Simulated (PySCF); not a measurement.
In(H)(Me)2(SH2) (C₂H₉InS), SMILES S.[InH]([CH3])[CH3] (of its parts, which are bonded in the computed structure), neutral, multiplicity 1.

The structure is a stationary point at PBE0-D3(BJ)/def2-SVP. The structure was generated by enumeration; whether it is a known compound was not checked. The def2 effective core potentials stand for the cores of In; spin–orbit coupling is left out.

Two levels are set side by side: PBE/def2-TZVP (PySCF) and r2SCAN/def2-TZVP (PySCF). Same geometry, gas phase. Differences are taken from unrounded values.

```json
[
 {"quantity": "orbital gap (eV)", "PBE": "4.36"},
 {"quantity": "highest occupied level (eV)", "PBE": "-5.70"},
 {"quantity": "lowest empty level (eV)", "PBE": "-1.34"},
 {"quantity": "dipole moment (D)", "PBE": "2.56"},
 {"quantity": "mean polarisability (bohr³)", "PBE": "91.0"}
]
```

Question: These are the PBE values. What does r2SCAN give? (Estimate from the structure and the level; the computed values follow.)

Answer: 
```csv
quantity,r2SCAN,PBE minus r2SCAN
orbital gap (eV),4.86,-0.50
highest occupied level (eV),-5.91,0.21
lowest empty level (eV),-1.05,-0.29
dipole moment (D),2.58,-0.02
mean polarisability (bohr³),88.7,2.4
```

Rough cost on one machine, each run with all the roots and properties that it gave: r2SCAN against PBE about 4 times.
